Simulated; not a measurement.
`BBN` + `CBI` → `BBCBI` + NH₃  (formal exchange of groups at a B–N bond)

Isolated molecules relaxed with PBE0-D4/def2-TZVP; ΔE leaves out vibrations. CCSD(T)/CBS adds triple-zeta CCSD(T) − MP2 to the extrapolated MP2 energy (def2 sets, frozen cores). This one scheme is used for every species. Functionals use def2-TZVPP. Elements past krypton have def2 core potentials. For I outer-core shells are correlated without core-valence functions, which leaves a few kJ/mol of doubt a bond. One conformer a species, not always the lowest.

CCSD(T)/CBS gives +105.6 kJ/mol.

Question: Another level gave +115.2 kJ/mol. Which?
A. ωB97X-V/def2-TZVPP
B. CAM-B3LYP/def2-TZVPP
C. B97M-V/def2-TZVPP
D. B2PLYP/def2-TZVPP

Answer: D. B2PLYP 115.2, ωB97X-V 110.7, B97M-V 105.5, CAM-B3LYP 121.1 kJ/mol.

Largest T1 diagnostic among the species: 0.013.

The D4 term adds −6.4 kJ/mol with B3LYP and −3.8 kJ/mol with PBE0; it sums over pairs of atoms, weighted by their polarisabilities, and B3LYP, whose exchange is more repulsive, gets the larger term. In def2-TZVPP, CCSD(T) changes the Hartree–Fock value by −12.2 kJ/mol (the triples alone add −1.7 kJ/mol) and MP2 changes it by −13.7 kJ/mol. Leaving LDA and LC-ωPBE aside and taking each functional with its dispersion term where it has one, the values, not all of them listed here, spread over 13.9 kJ/mol, from revPBE-D4 to CAM-B3LYP-D4.

B3LYP here is the variant with VWN-RPA as its local correlation; programs differ in this.

CCSD(T)/CBS has its own doubt, a few kJ/mol and more with outer-core shells, so smaller differences from it don't rank the levels.

Wall-clock times of runs on species here (4 to 11 atoms): revPBE-D4/def2-TZVPP single point (4 runs), 0.56 to 2.1 s each; PBE0-D4/def2-TZVPP single point (4 runs), 0.46 to 3.1 s each; B97M-V/def2-TZVPP single point (4 runs), 1.2 to 11 s each; PBE0-D4/def2-TZVP vibrational analysis (4 runs), 7.5 s to 2.8 min each. They ran on 2 to 4 threads of various AMD EPYC and Arm Neoverse processors (where recorded). Some hosts were shared, so the times are rough. The program was a development build.
